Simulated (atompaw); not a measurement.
**An all-electron radial function and its pseudo partner (astatine)**

Columns: radius, all-electron u(r) and pseudo u(r) of the 6p shell (level -6.69 eV) of astatine in the configuration [Kr] 4d10 4f14 5s2 5p6 5d10 6s2 6p5; PBEsol, scalar-relativistic, PAW (atompaw) scheme, atompaw 4.2.0.5.

```tsv
r (bohr)	all-electron	pseudo
0.058	0.0372	-0.0210
0.115	-0.1489	-0.0807
0.173	-0.0514	-0.1756
0.231	0.1261	-0.2958
0.288	0.2123	-0.4279
0.346	0.1871	-0.5643
0.404	0.0880	-0.6902
0.462	-0.0379	-0.7946
0.519	-0.1548	-0.8674
0.577	-0.2481	-0.9052
0.635	-0.3077	-0.9040
0.692	-0.3332	-0.8654
0.750	-0.3289	-0.7920
0.808	-0.2995	-0.6904
0.865	-0.2519	-0.5707
0.923	-0.1898	-0.4374
0.981	-0.1190	-0.3007
1.038	-0.0447	-0.1702
1.096	0.0324	-0.0466
1.154	0.1087	0.0642
1.212	0.1822	0.1608
1.269	0.2506	0.2423
1.327	0.3154	0.3133
1.385	0.3748	0.3747
1.442	0.4279	0.4280
1.500	0.4762	0.4762
```

(1) How many radial nodes do the two functions have?

(2) Is the pseudo-wave norm-conserving?

Answers

(1) The all-electron 6p function has n − l − 1 = 4; the pseudo-wave has 1, since 1 lower shell of the same l stays in the valence.

(2) No, it belongs to a PAW set: the norm inside the radius is not constrained, and the difference is carried by the augmentation charge.

Time and hardware: the atompaw run behind this took 19 s of wall time on one thread (processor not recorded).
